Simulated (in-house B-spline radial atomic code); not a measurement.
Inner levels of francium as electrons are removed. A shift is the extra binding of the orbital against the neutral atom ([Rn] 7s1). The density at the nucleus is averaged over the nuclear charge. Computed with a radial B-spline atomic code at the basis-set limit: Dirac-Hartree-Fock, average of the configuration, finite nuclei.

| ion | configuration | shift of 1s1/2 (eV) | radius of 1s1/2 (bohr) | Σ<r²> (bohr²) | change of density at nucleus (bohr⁻³) |
| --- | --- | --- | --- | --- | --- |
| Fr69+ | [Ne] 3s2 3p6 | 5755.83 | 0.0148 | 0.24226 | -14345.4 |
| Fr70+ | [Ne] 3s2 3p5 | 5997.14 | 0.014798 | 0.21447 | -14221.3 |
| Fr71+ | [Ne] 3s2 3p4 | 6240.56 | 0.014796 | 0.18715 | -14111.4 |
| Fr72+ | [Ne] 3s2 3p3 | 6486.11 | 0.014794 | 0.16027 | -14016.5 |
| Fr73+ | [Ne] 3s2 3p2 | 6733.77 | 0.014792 | 0.13383 | -13937 |
| Fr74+ | [Ne] 3s2 3p1 | ? | ? | ? | ? |
| Fr75+ | [Ne] 3s2 | 7235.44 | 0.014788 | 0.082232 | -13826.2 |
| Fr76+ | [Ne] 3s1 | 7481.85 | 0.014787 | 0.056995 | -79172.6 |
| Fr77+ | [He] 2s2 2p6 | ? | ? | ? | ? |
| Fr78+ | [He] 2s2 2p5 | 8316.35 | 0.014778 | 0.028032 | -146867 |
| Fr79+ | [He] 2s2 2p4 | 8907.98 | 0.014769 | 0.024054 | -148231 |
| Fr80+ | [He] 2s2 2p3 | 9504.96 | 0.01476 | 0.020164 | -149701 |
| Fr81+ | [He] 2s2 2p2 | ? | ? | ? | ? |
| Fr82+ | [He] 2s2 2p1 | 10715 | 0.014743 | 0.01264 | -152969 |
| Fr83+ | [He] 2s2 | 11328.1 | 0.014733 | 0.0090029 | -154774 |
| Fr84+ | [He] 2s1 | 11896.2 | 0.014732 | 0.0047713 | -408011 |
| Fr85+ | 1s2 | 12468.2 | 0.014726 | 0.00060409 | -665521 |
| Fr86+ | 1s1 | 14238.6 | 0.014646 | 0.00029867 | -2.13535e+06 |

Task: Fill in the row of Fr74+.

Result: shift of 1s1/2 (eV): 6983.54; radius of 1s1/2 (bohr): 0.01479; Σ<r²> (bohr²): 0.10782; change of density at nucleus (bohr⁻³): -13873.5.

Task: Fill in the row of Fr77+.

Result: shift of 1s1/2 (eV): 7730.06; radius of 1s1/2 (bohr): 0.014786; Σ<r²> (bohr²): 0.032101; change of density at nucleus (bohr⁻³): -145604.

Task: Fill in the row of Fr81+.

Result: shift of 1s1/2 (eV): 10107.3; radius of 1s1/2 (bohr): 0.014752; Σ<r²> (bohr²): 0.01636; change of density at nucleus (bohr⁻³): -151279.

Run times: 19 timed runs behind this took 0.1 to 1.9 s of wall time each (median 0.39 s), on one thread (processor not recorded).
